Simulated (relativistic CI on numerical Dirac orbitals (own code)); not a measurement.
## One change at a time: Md⁷⁺

Base calculation: Dirac-Coulomb-Breit CI, KLI orbitals optimised for each configuration, QED by a radiative potential, unscaled Slater integrals.

Configuration list (outside the closed core [Xe] 4f14 5d10): 5f⁸6s²6p⁶, 5f⁹6s²6p⁵, 5f⁷6s²6p⁶6d, 5f⁷6s²6p⁶7s, 5f⁸6s6p⁶7s, 5f¹⁰6p⁶, 5f¹¹6p⁵, 5f⁶6s²6p⁶7s², 5f⁵6s²6p⁶6d7s². Double excitations out of closed p, d and f shells are left out; levels of such configurations are missing from the list, as are those of other unlisted configurations, and high levels can miss mixing partners.

Variants: (1) QED terms removed; (2) Breit term removed. Shifts of the energy above 5f⁸6s²6p⁶ ⁷F6, in cm⁻¹, for the lowest level and the first level of each name with at least 55 % of one term (blank where a level changes its place among those of its configuration and J or its character, or is not in the variant):

```tsv
Level	Base	Δ(1)	Δ(2)
5f⁸6s²6p⁶ ⁷F6	0.0	0.0	0.0
5f⁸6s²6p⁶ ⁷F5	9674.5	-54.6	+423.9
5f⁸6s²6p⁶ ⁷F3	13626.7	-52.8	+371.6
5f⁸6s²6p⁶ ⁷F1	17177.7	-62.8	+443.6
5f⁸6s²6p⁶ ⁷F0	17458.9	-55.9	+359.2
5f⁸6s²6p⁶ ⁵L10	31947.0	-33.2	+573.9
5f⁹6s²6p⁵ ⁷I9	34551.9	+445.2	+1889.2
5f⁸6s²6p⁶ ⁵G2	37887.7	-32.3	+362.9
```

At this charge configurations can still be misplaced by up to about 7 % of their energy. Terms inside the open d or f shell come out 10 to 20 % too wide with unscaled integrals. Levels and lines within the n = 5 or 6 shells can be off by up to 10 % or somewhat more, and those that change n by about 2 %, since core polarisation is missing. Levels that differ in their count of f electrons can be misplaced by several ten thousand cm⁻¹, since the correlation energy of f electrons is missing or only estimated; rates across such gaps can be off by orders of magnitude.

Ionisation energy from the two ground configurations alone: base 115.443 eV; QED terms removed 115.384 eV; Breit term removed 115.294 eV. The NIST ASD value (theoretical) is 115.1 eV.

LS names give the leading component of a level, which can be under half, so a name can repeat, a term be missing and a line seem to break the LS rules.

Cost: 3 timed runs behind this took 17 to 20 s of wall time each, on one thread of Intel Xeon Platinum 8259CL (Skylake/Cascade Lake). The hosts were shared with other jobs.
